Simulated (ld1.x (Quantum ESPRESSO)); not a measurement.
PBE ultrasoft dataset for krypton (Kr), scalar-relativistic all-electron reference.

Input for ld1.x (Quantum ESPRESSO) 7.5:

```
&input
   title='Kr', zed=36., rel=1, dft='PBE', iswitch=3,
   config='[Ar] 3d10 4s2 4p6',
   nld=3, rlderiv=1.85, eminld=-8.0, emaxld=5.0, deld=0.04
 /
 &inputp
   pseudotype=3, tm=.true., lloc=-1, rcloc=0.40,
   nlcc=.true.,
   which_augfun='PSQ', rmatch_augfun=0.35,
   file_pseudopw='Kr.UPF', file_wfcaegen='ae.wfc', file_wfcncgen='nc.wfc', file_beta='beta', file_chi='chi', file_wfcusgen='us.wfc'
 /
6
4S  1  0   2.00   0.00  0.95  1.25  0.0
4S  1  0   0.00   1.30  0.95  1.25  0.0
4P  2  1   6.00   0.00  1.45  1.70  0.0
4P  2  1   0.00   0.90  1.45  1.70  0.0
3D  3  2  10.00   0.00  0.40  0.50  0.0
3D  3  2   0.00  -2.15  0.40  0.50  0.0
 &test
   configts(1)='3d10 4s2 4p6'
 /
```

Command:

```bash
ld1.x < Kr.in > Kr.out
```

Output (shortened: banner, matrices, multipoles, cross overlaps and the repeated all-electron block are left out):

```
[... start of the log left out ...]
     s(3P/3P) =  1.000000  <r> =   0.5406  <r2> =    0.3419  r(max) =   0.4625
     s(3D/3D) =  1.000000  <r> =   0.5559  <r2> =    0.3809  r(max) =   0.4133
     s(4S/4S) =  1.000000  <r> =   1.5721  <r2> =    2.8346  r(max) =   1.3384
     s(4P/4P) =  1.000000  <r> =   1.9457  <r2> =    4.4625  r(max) =   1.5550

     ------------------------ End of All-electron run ------------------------

     --------------------- Generating US pseudopotential ---------------------

      Generating local potential from pseudized AE potential:
      Matching radius rcloc =   0.4000

      Local pseudo, rcloc= 0.403 Estimated cut-off energy=   147.40 Ry

      Computing core charge for nlcc:

       r > 0.24 : true rho core
       r < 0.24 : rho core = a sin(br)/r    a= 137.65  b=  10.24

      Integrated core pseudo-charge :  12.08
      Wfc-us  4S rcutus= 1.242  Estimated cut-off energy=    27.85 Ry
      Wfc-us  4S rcutus= 1.242  Estimated cut-off energy=    32.00 Ry
      Wfc-us  4P rcutus= 1.719  Estimated cut-off energy=    25.84 Ry
      Wfc-us  4P rcutus= 1.719  Estimated cut-off energy=    29.61 Ry
      Wfc-us  3D rcutus= 0.505  Estimated cut-off energy=   442.19 Ry
      Wfc-us  3D rcutus= 0.505  Estimated cut-off energy=   453.48 Ry

     Q pseudized with Bessel functions
     Expected ecutrho=    3297.7874 due to l1=  2   l2=  2

 %%%%%%%%%%%%%%%%%%%%%%%%%%%%%%%%%%%%%%%%%%%%%%%%%%%%%%%%%%%%%%%%%%%%%%%%%%%%%%
     Error in routine chargeps (1):
     negative rho
 %%%%%%%%%%%%%%%%%%%%%%%%%%%%%%%%%%%%%%%%%%%%%%%%%%%%%%%%%%%%%%%%%%%%%%%%%%%%%%

     stopping ...
```

The run stopped because the spherical valence density built from the smooth waves and the augmentation charge turned negative at some radius.

The run took about 0.16 s on one core of a shared server CPU.
